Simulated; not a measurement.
All-electron atom: the hafnium ion Hf+ in [Xe] 4f14 5d1 6s1.75 7s0.25 (fractional occupations, a model configuration).

Method: scalar-relativistic Kohn-Sham, LDA (Slater exchange, VWN5 correlation), spin-polarised, spherical densities, point nucleus; open shells are filled with parallel spins first (spin-orbit coupling, left out, can overturn this in heavy ions); computed with a radial shooting solver on a logarithmic mesh with Libxc functionals.

Energy parts (eV):
| part | energy |
|---|---|
| total | -410045.98 |
| kinetic | 449232.47 |
| electron-nucleus | -1011137.23 |
| Hartree | 159975.53 |
| exchange-correlation | -8116.75 |

Orbitals (lengths in bohr, moments of r in powers of bohr):
orbital,occ.,eigenvalue (eV),<1/r>
1s up,1,-65242.57,83.77
1s down,1,-65242.57,83.77
2s up,1,-11167.53,19.56
2s down,1,-11167.49,19.56
2p up,3,-9810.727,17.85
2p down,3,-9810.698,17.85
3s up,1,-2551.999,7.233
3s down,1,-2551.988,7.233
3p up,3,-2146.733,6.708
3p down,3,-2146.721,6.708
3d up,5,-1666.271,6.349
3d down,5,-1666.249,6.348
4s up,1,-521.7837,3.068
4s down,1,-521.7559,3.068
4p up,3,-388.7735,2.793
4p down,3,-388.7445,2.793
4d up,5,-216.8995,2.476
4d down,5,-216.8608,2.476
5s up,1,-77.7576,1.176
5s down,1,-77.3844,1.178
5p up,3,-46.1945,0.9804
5p down,3,-45.6826,0.9840
4f up,7,-27.4945,1.918
4f down,7,-27.3857,1.921
6s up,1,-13.0805,0.4156
6s down,0.75,-12.4327,0.4096
5d up,1,-12.1723,0.6083
5d down,0,-11.4500,0.6080
7s up,0.25,-4.0744,0.1760
7s down,0,-3.8583,0.1724

The highest occupied level is 7s up at -4.074 eV. The configuration is held as typed, so some empty levels lie below it. The density falls to 0.001 e/bohr^3 at r = 4.49 bohr. Summed over all electrons, <r^2> = 67.86 bohr^2, which gives a Langevin (diamagnetic) susceptibility term of -53.7 x 10^-6 cm^3/mol.

Cost: the run behind this needed 0.37 s of wall time on one thread (processor not recorded).
